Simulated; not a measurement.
Values are calculated unless marked as measured or tabulated.
N+, configuration [He] 2p4 (not the ground configuration).

Level of theory: scalar-relativistic Kohn-Sham, r2SCAN, spin-unpolarised, spherical densities, finite nucleus; meta-GGA in the generalised Kohn-Sham scheme; Fermi nuclear charge, rms radius 2.5582 fm (a radial shooting solver on a logarithmic mesh with Libxc functionals).

Energy parts (eV):
part                     energy
total                 -1442.715
kinetic                1439.869
electron-nucleus      -3320.725
Hartree                 601.646
exchange-correlation   -163.504

Orbitals (lengths in bohr, moments of r in powers of bohr; <r^-3> diverges for s and p1/2):
orbital  occ.  eigenvalue (eV)  <r^-3>  <1/r>
1s          2        -407.4360       -  6.651
2p          4         -21.0480   3.773  1.033

The highest occupied level is 2p at -21.048 eV. The electron density at the nucleus is 201 e/bohr^3 (large components only). The density falls to 0.001 e/bohr^3 at r = 3.13 bohr. Summed over all electrons, <r^2> = 8.491 bohr^2, which gives a Langevin (diamagnetic) susceptibility term of -6.72 x 10^-6 cm^3/mol.

Time and hardware: the run behind this took 0.06 s on one thread (processor not recorded).
